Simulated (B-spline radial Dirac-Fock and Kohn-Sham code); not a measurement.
## Radiative decay of the 2p3/2 hole in Sg⁵⁺

System: seaborgium as Sg⁵⁺ in the configuration [Rn] 5f14 6d1 (predicted ground configuration).

The run's input, task.json:

```json
{"items": [{
  "Z": 106,
  "q": 5,
  "cfg": [[1, 0, 2], [2, 0, 2], [2, 1, 6], [3, 0, 2], [3, 1, 6], [3, 2, 10], [4, 0, 2], [4, 1, 6], [4, 2, 10], [4, 3, 14], [5, 0, 2], [5, 1, 6], [5, 2, 10], [5, 3, 14], [6, 0, 2], [6, 1, 6], [6, 2, 1]],
  "A": 269,
  "rrms": 5.9666,
  "do": ["binding", "quiet", "decay"],
  "holes": ["K", "L1", "L2", "L3", "M1", "M2", "M3", "M4", "M5", "N1", "N2", "N3", "N4", "N5", "N6", "N7"]
}]}
```

Command: `python xray_run.py task.json out`

Method: a relativistic independent-particle model: LDA orbitals of the hole state, radiative multipoles to third order, Auger rates from the Coulomb interaction with a continuum orbital, Dirac-Fock energies. Computed with a B-spline atomic structure program.

| line | multipole | energy (eV) | rate (s⁻¹) | share (%) |
| --- | --- | --- | --- | --- |
| Lℓ | E1 | 15189.3 | 5.82e+14 | 5.54 |
| L3-M2 | E2 | 15665.7 | 7.85e+12 | 0.0748 |
| L3-M3 | E2 | 17557.7 | 7.44e+12 | 0.0709 |
| Lα2 | E1 | 18281.8 | 7.76e+14 | 7.39 |
| Lα1 | E1 | 18623.5 | 6.80e+15 | 64.7 |
| Lβ6 | E1 | 21472.4 | 1.51e+14 | 1.44 |
| L3-N3 | E2 | 22228.9 | 2.14e+12 | 0.0204 |
| Lβ15 | E1 | 22578.4 | 1.64e+14 | 1.56 |
| Lβ2 | E1 | 22669.0 | 1.54e+15 | 14.7 |
| L3-N6 | E2 | 23130.0 | 3.52e+12 | 0.0335 |
| L3-N7 | E2 | 23155.3 | 1.90e+13 | 0.181 |
| Lβ7 | E1 | 23315.9 | 4.31e+13 | 0.410 |
| L3-O4 | E1 | 23699.9 | 3.73e+13 | 0.356 |
| Lβ5 | E1 | 23720.9 | 3.51e+14 | 3.34 |
| L3-P1 | E1 | 23824.4 | 9.57e+12 | 0.0911 |
| L3-O7 | E2 | 23891.3 | 3.47e+12 | 0.0330 |
| L3-P5 | E1 | 23925.3 | 4.52e+12 | 0.0430 |

The listed lines hold 100.0 % of the radiative rate. The radiative width is 6.91 eV in the length form and 7.02 eV in the velocity form; the two differ because the transition energies are not eigenvalue differences of the potential that gave the orbitals.
